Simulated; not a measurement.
Results of a calculation; reference values are marked as such.
Question: All-electron atom: Ra74+ in [Ne] 3s2 3p2 (the NIST ground configuration). Level of theory: Dirac Kohn-Sham, BLYP, spin-unpolarised, spherical densities, finite nucleus; open shells fill j = l - 1/2 first; Fermi nuclear charge, rms radius 5.7211 fm (a radial shooting solver on a logarithmic mesh with Libxc functionals). Some entries of the table are withheld. Estimate them.

orbital,occ.,eigenvalue (eV),<r^2> (bohr^2)
1s1/2,2,-110753.2,0.0002962
2s1/2,2,(1),0.004297
2p1/2,2,(2),0.002976
2p3/2,4,(3),0.004084
3s1/2,2,-10360.56,0.02453
3p1/2,2,(4),(5)
3p3/2,0,(6),(7)

Answer: 
(1) 2s1/2 eigenvalue (eV): -25625.10
(2) 2p1/2 eigenvalue (eV): -25019.61
(3) 2p3/2 eigenvalue (eV): -21869.61
(4) 3p1/2 eigenvalue (eV): -10139.61
(5) 3p1/2 <r^2> (bohr^2): 0.02169
(6) 3p3/2 eigenvalue (eV): -9284.561
(7) 3p3/2 <r^2> (bohr^2): 0.02618

The run behind this took 0.04 s on one thread (processor not recorded).
